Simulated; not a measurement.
C7H5MoNO2S⁺, that is MoCp(CO)2(NS) with one electron fewer. The state is a doublet with charge 1. Geometry PBE-D4/def2-SVP, that of the neutral singlet; atoms count from 1.

```xyz
17

Mo    0.186    0.555    0.415
C    -0.077   -0.310   -1.794
C    -1.363   -0.264   -1.160
C    -1.357   -1.181   -0.059
C    -0.058   -1.802   -0.018
C     0.724   -1.262   -1.078
H     0.234    0.263   -2.675
H    -2.208    0.366   -1.467
H    -2.198   -1.401    0.609
H     0.270   -2.558    0.706
H     1.763   -1.527   -1.310
C     2.067    1.181    0.450
O     3.179    1.532    0.425
C     0.234    0.336    2.383
O     0.225    0.170    3.537
N    -0.475    2.243    0.525
S    -1.147    3.659    0.512
```

In the def2 sets Mo takes a core potential; there is no spin–orbit coupling. Single mean-field runs in def2-TZVP are fitted with def2-universal-jkfit.

(1) Estimate the Mulliken populations from the PBE0/def2-TZVP orbitals of the program.

(2) Where does the spin sit?

(3) And the Mayer bond orders between bonded heavy atoms (over 0.3)?

Results:

(1) 
```csv
atom,charge (e),spin (α − β),d electrons
Mo1,0.59,0.28,4.39
C2,-0.11,0.05,–
C3,-0.14,-0.02,–
C4,-0.11,0.05,–
C5,-0.14,-0.01,–
C6,-0.13,0.00,–
H7,0.19,0.00,–
H8,0.19,0.00,–
H9,0.20,0.00,–
H10,0.20,0.00,–
H11,0.19,0.00,–
C12,0.13,-0.02,–
O13,-0.04,0.01,–
C14,0.13,-0.02,–
O15,-0.04,0.01,–
N16,-0.43,-0.03,–
S17,0.31,0.71,–
```
Mulliken values and Mayer orders depend strongly on the basis.

(2) Summed by element: Mo 0.28, C 0.03, H 0.00, O 0.02, N -0.03, S 0.71, of 1 unpaired in all. Largest on single atoms: S17 0.71, Mo1 0.28, C2 0.05.

(3) Mo1–C2 0.41 (2.39 Å); Mo1–C3 0.36 (2.36 Å); Mo1–C4 0.44 (2.37 Å); Mo1–C5 0.36 (2.41 Å); Mo1–C6 0.37 (2.41 Å); Mo1–C12 1.08 (1.98 Å); Mo1–C14 1.09 (1.98 Å); Mo1–N16 1.40 (1.82 Å); C2–C3 1.23 (1.43 Å); C2–C6 1.18 (1.44 Å); C3–C4 1.23 (1.43 Å); C4–C5 1.17 (1.44 Å); C5–C6 1.26 (1.42 Å); C12–O13 2.33 (1.17 Å); C14–O15 2.33 (1.17 Å); N16–S17 1.64 (1.57 Å). Values over 0.3 also appear between atoms too far apart for a bond (Mo1–S17 0.42 at 3.38 Å); they arise where an orbital or an unpaired electron spreads over both atoms.
